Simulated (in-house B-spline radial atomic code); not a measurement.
Radial electron density of Md, [Rn] 5f13 7s2. Method: Dirac-Kohn-Sham LDA PW92, spherical fractional occupations, Fermi nucleus of rms radius 5.89206 fm. Calculated with an all-electron radial atomic-structure program (B-spline basis).

Columns: r (bohr), 4πr²n(r) (electrons per bohr), bar.

```
0.000198    4.451 #
0.000251    6.318 #
0.000318    8.843 ##
0.000402     12.2 ###
0.000509    16.69 ####
0.000645    22.64 #####
0.000817    30.37 #######
 0.00104    40.49 #########
 0.00131    52.63 ############
 0.00166    67.77 ###############
  0.0021     85.4 ###################
 0.00266    105.2 #######################
 0.00337    125.7 ############################
 0.00427    144.7 ################################
 0.00541    159.2 ###################################
 0.00685    166.1 #####################################
 0.00868    164.1 ####################################
   0.011    154.9 ##################################
  0.0139    145.5 ################################
  0.0176    145.3 ################################
  0.0223    160.6 ###################################
  0.0283    185.5 #########################################
  0.0358    199.8 ############################################
  0.0454      189 ##########################################
  0.0574    167.2 #####################################
  0.0728    168.2 #####################################
  0.0921    192.8 ##########################################
   0.117    191.2 ##########################################
   0.148    149.5 #################################
   0.187    130.4 #############################
   0.237    147.9 #################################
     0.3    131.3 #############################
    0.38    79.36 #################
   0.482    54.62 ############
    0.61    52.55 ############
   0.772    42.04 #########
   0.978    27.84 ######
    1.24    17.67 ####
    1.57    10.09 ##
    1.99    4.748 #
    2.52    2.065 
    3.19     1.05 
    4.04   0.5926 
    5.11   0.2768 
    6.48   0.0859 
     8.2  0.01604 
    10.4 0.001573 
    13.2 7.251e-05
```

On this grid the curve has 4 maxima, near 0.00685, 0.0358, 0.0921, 0.237 bohr.

The 5f7/2 radial function P(r) = rR(r), positive near the nucleus, with its small component Q(r) (sign convention: Q ≈ (P' + κP/r)/2c):

```json
{"r (bohr)": "0.0176", "P": "0.001603", "Q": "-0.0001398"}
{"r (bohr)": "0.0283", "P": "0.008117", "Q": "-0.0006878"}
{"r (bohr)": "0.0454", "P": "0.03559", "Q": "-0.002902"}
{"r (bohr)": "0.0728", "P": "0.127", "Q": "-0.009865"}
{"r (bohr)": "0.117", "P": "0.334", "Q": "-0.02461"}
{"r (bohr)": "0.187", "P": "0.5372", "Q": "-0.03871"}
{"r (bohr)": "0.3", "P": "0.3018", "Q": "-0.02965"}
{"r (bohr)": "0.482", "P": "-0.5037", "Q": "0.001715"}
{"r (bohr)": "0.772", "P": "-1.02", "Q": "0.01829"}
{"r (bohr)": "1.24", "P": "-0.7876", "Q": "0.01196"}
{"r (bohr)": "1.99", "P": "-0.3692", "Q": "0.004056"}
{"r (bohr)": "3.19", "P": "-0.1232", "Q": "0.0009386"}
{"r (bohr)": "5.11", "P": "-0.02893", "Q": "0.0001567"}
{"r (bohr)": "8.2", "P": "-0.003649", "Q": "1.515e-05"}
```

Run time: the run behind this took 5.5 s of wall time on one thread (processor not recorded).
